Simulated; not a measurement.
All-electron atom: the rutherfordium ion Rf10+ in [Rn] 5f8. All-electron calculation, scalar-relativistic Kohn-Sham, PBE, spin-polarised, spherical densities, finite nucleus; open shells are filled with parallel spins first (spin-orbit coupling, left out, can overturn this in heavy ions); Fermi nuclear charge, rms radius 5.95 fm (estimated from 0.836 A^(1/3) + 0.57 fm). Program: a radial shooting solver on a logarithmic mesh with Libxc functionals.

Normalised radial functions P(r) = r R(r), r in bohr:

```
   r/bohr * 6s up, o 6s down (the largest magnitude, 1.2, reaches the edge; | marks zero, & curves that meet)
0.0009808                             |  &
 0.001133                             |  &
 0.001308                             |  &
 0.001511                             |  &
 0.001731                             |  &
 0.001999                             |   &
 0.002309                             |   &
 0.002666                             |   &
 0.003079                             |   &
 0.003556                             |   &
 0.004074                             |   &
 0.004705                             |   &
 0.005434                             |   &
 0.006275                             |  &
 0.007247                             |  &
  0.00837                             | &
 0.009589                             | &
  0.01107                             |&
  0.01279                             &
  0.01477                           & |
  0.01706                          &  |
  0.01954                         &   |
  0.02257                        &    |
  0.02607                       &     |
   0.0301                       &     |
  0.03477                        &    |
  0.04015                         &   |
    0.046                           & |
  0.05312                             |&
  0.06135                             |   &
  0.07085                             |     &
  0.08183                             |       &
   0.0945                             |       &
   0.1083                             |     &
    0.125                             | &
   0.1444                          &  |
   0.1668                     &       |
   0.1926                  &          |
   0.2207                  &          |
   0.2548                       &     |
   0.2943                             |&
   0.3399                             |        &
   0.3925                             |              &
   0.4533                             |              o*
   0.5194                             |          &
   0.5998                             |&
   0.6927                  &          |
      0.8        &                    |
   0.9239  *o                         |
    1.067  &                          |
    1.222      &                      |
    1.412            &                |
     1.63                  &          |
    1.883                       &     |
    2.175                          &  |
    2.511                            &|
    2.877                             &
    3.323                             &
    3.838                             &
```

6s up: eigenvalue -236.63 eV, 5 radial nodes at r = 0.0121, 0.0514, 0.133, 0.289, 0.607 bohr, <r> = 1.05 bohr, 90 % of the charge inside 1.46 bohr. 6s down: eigenvalue -232.95 eV, 5 radial nodes at r = 0.0121, 0.0514, 0.133, 0.289, 0.606 bohr, <r> = 1.06 bohr, 90 % of the charge inside 1.47 bohr.

Cost: the calculation behind this took 0.37 s of wall time on one thread of Intel Xeon Platinum 8488C. The host was shared, so the time is rough.
